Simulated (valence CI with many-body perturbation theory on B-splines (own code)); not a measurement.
## A CI+MBPT run for Fm29+

Calculated by relativistic CI+MBPT: three valence electrons over a frozen Dirac-Fock core [Xe] 4f14, radial functions for each j: 7 s, 7 p, 8 d, 6 f, 4 g, 1 h, with the one-electron correlation potential Σ1 (screened to all orders), the two-electron term Σ2, the three-electron term Σ3, Breit, model QED; selected single and double excitations, second order for the rest, scaled by the run's own slope (own B-spline code, finite nucleus).

Command, and the settings that its task file holds:

```sh
python run_cv.py task.json out
```

```
atom Fm  Z=100  mass_number=257  rms_radius_fm=5.8852
core [Xe] 4f14
valence 5d3
avg = 1
basis = M
beyond = 1
breit = 1
cap = 32000
capref = 2200
cscale = 1
de = 0.0
dress = 0
eps = 2e-08
extrap = 1
h = 0.27
hh = 1
l2 = 3
lcore = 6
maxit = 60
n2 = 5
natural = 1
nlev = 190
nno = [4, 4, 5, 4, 3, 1]
nroot = 40
nsp = [3, 3, 3, 2, 1, 0]
pt2 = 1
qed = 1
rpa = 1
s1 = 1
s2 = 1
s3 = 1
screen = 1
tol = 2e-05
whole = 1
```

Question: Roughly how long does this run take on one core of Intel(R) Xeon(R) Processor @ 2.30GHz, and how much memory?

Answer: 45 s on 1 thread of Intel(R) Xeon(R) Processor @ 2.30GHz (shared host), peak memory 0.61 GiB.

Log. The first blocks belong to the next ion, which gives the ionisation energy. Fields: 2J, parity (1 odd), roots, reference size, generating configurations, candidates as configurations/state functions, variational space P, stored matrix elements, Davidson steps; e2 is the range of second-order energies in hartree. The first line gives the box (bohr), its intervals, the orbitals and the steps of their self-consistent field. Window is the range of levels sought, series limit the energy at which the first omitted orbital would enter, core excitation an estimate of the first excitation out of the core, left out the lowest levels not solved, and shifts from estimates the range by which levels moved from their first estimate, all in cm⁻¹.

```
rmax 6.3 intervals 59 orbitals 59 references ['5d3', '5d2 5f', '5d2 6s', '5d2 6p', '5d 5f2'] scf 4 t 1.3
2J=4 par=0 roots 2 ref 43 generators 2 cand 639/639 P 503/503 nnz 0 it 0
2J=4 par=0 roots 2 ref 43 generators 6 cand 179/179 P 597/597 nnz 0 it 0
   second order: generators 9 cand 85/85 e2 -0.00000 -0.00000
2J=0 par=0 roots 2 ref 16 generators 3 cand 204/204 P 212/212 nnz 0 it 0
2J=0 par=0 roots 2 ref 16 generators 4 cand 8/8 P 218/218 nnz 0 it 0
   second order: generators 9 cand 2/2 e2 -0.00000 -0.00000
reference levels 1543, estimated 136, window 1601963 1/cm; series limit 4053784, core excitation 1001227
2J=3 par=0 roots 7 ref 113 generators 9 cand 2727/6624 P 1801/4248 nnz 3.9e+06 it 4
2J=3 par=0 roots 7 ref 113 generators 19 cand 3838/8894 P 2176/5068 nnz 4.9e+06 it 4
   second order: generators 32 cand 5318/12706 e2 -0.00001 -0.00000
2J=5 par=0 roots 7 ref 132 generators 6 cand 2301/6331 P 1805/4988 nnz 5.5e+06 it 4
2J=5 par=0 roots 7 ref 132 generators 16 cand 3533/9396 P 2224/6041 nnz 7.1e+06 it 4
   second order: generators 34 cand 6277/18037 e2 -0.00001 -0.00000
2J=7 par=0 roots 4 ref 120 generators 4 cand 1394/3526 P 1565/4471 nnz 4.7e+06 it 4
2J=7 par=0 roots 4 ref 120 generators 12 cand 4254/12324 P 1889/5394 nnz 6.2e+06 it 5
   second order: generators 19 cand 5246/15858 e2 -0.00001 -0.00000
2J=9 par=0 roots 4 ref 97 generators 5 cand 1009/2558 P 1659/4228 nnz 4.1e+06 it 4
2J=9 par=0 roots 4 ref 97 generators 12 cand 2372/6719 P 1936/4955 nnz 5.1e+06 it 4
   second order: generators 25 cand 5135/15333 e2 -0.00002 -0.00000
2J=1 par=0 roots 4 ref 66 generators 5 cand 602/865 P 1561/2447 nnz 0 it 3
2J=1 par=0 roots 4 ref 66 generators 18 cand 3812/5993 P 1915/2991 nnz 1.6e+06 it 5
   second order: generators 26 cand 4378/6939 e2 -0.00001 -0.00000
2J=11 par=0 roots 1 ref 60 generators 1 cand 735/1776 P 747/1950 nnz 0 it 4
2J=11 par=0 roots 1 ref 60 generators 4 cand 2683/7930 P 940/2516 nnz 1.8e+06 it 4
   second order: generators 7 cand 3191/9436 e2 -0.00001 -0.00001
2J=7 par=1 roots 11 ref 165 generators 7 cand 3095/8981 P 1923/6398 nnz 6.9e+06 it 7
2J=7 par=1 roots 11 ref 165 generators 15 cand 3406/10313 P 2709/8993 nnz 1.3e+07 it 5
   second order: generators 23 cand 4592/13955 e2 -0.00001 -0.00000
2J=9 par=1 roots 9 ref 141 generators 6 cand 2243/6826 P 1991/6044 nnz 6.2e+06 it 4
...
2J=3 par=1 roots 9 ref 134 generators 16 cand 2876/6776 P 2815/7273 nnz 8.2e+06 it 5
   second order: generators 21 cand 3371/7816 e2 -0.00001 -0.00000
2J=13 par=1 roots 4 ref 66 generators 4 cand 1017/2515 P 1435/3481 nnz 2.3e+06 it 4
2J=13 par=1 roots 4 ref 66 generators 6 cand 1365/3736 P 1719/4249 nnz 3.4e+06 it 4
   second order: generators 18 cand 3287/8940 e2 -0.00000 -0.00000
2J=15 par=1 roots 2 ref 37 generators 2 cand 492/1137 P 831/1700 nnz 0 it 3
2J=15 par=1 roots 2 ref 37 generators 3 cand 936/2407 P 960/2023 nnz 0 it 4
   second order: generators 11 cand 1987/4647 e2 -0.00000 -0.00000
left out: unestimated 2353274, estimated 1740381, shifts from estimates -15 to 15
operators 4.8
```

The Davidson iterations converged.

No measured spectrum was set against this ion. As an estimate, large intervals hold to a few tenths of a per cent, small ones and those within an open d or f shell to about a per cent. The list stops below the first excitations out of the core.

| Property | Result |
| --- | --- |
| Valence energy | -100.318 hartree |
| Ionisation energy | 873.12 eV (NIST: 871 ± 4 eV (theoretical)) |
| Reference configurations for the orbitals | 5d3, 5d2 5f, 5d2 6s, 5d2 6p, 5d 5f2 |
| Radial orbitals | 59 |
| Box radius | 6.282 bohr |
| Largest variational space | 8993 |
| Lowest levels | (5d3/2^3) J=3/2 0, (5d3/2^2 5d5/2) J=5/2 [a] 137120, (5d3/2^2 5d5/2) J=3/2 148800, (5d3/2^2 5d5/2) J=7/2 159420, (5d3/2^2 5d5/2) J=9/2 160100, (5d3/2^2 5d5/2) J=1/2 160190, (5d3/2^2 5d5/2) J=5/2 [b] 207510, (5d3/2 5d5/2^2) J=7/2 [a] 293570, (5d3/2 5d5/2^2) J=9/2 304320, (5d3/2 5d5/2^2) J=3/2 [a] 312590, (5d3/2 5d5/2^2) J=1/2 318660, (5d3/2 5d5/2^2) J=5/2 [a] 320700, (5d3/2 5d5/2^2) J=11/2 324580, (5d3/2 5d5/2^2) J=5/2 [b] 339890 cm⁻¹ |

Levels are named by their leading jj configuration (3d3/2^4 stands for four electrons in 3d with j = 3/2), which in mixed levels can hold well under half, so a name can repeat and another be missing. Letters in brackets count levels of one name in rising energy.
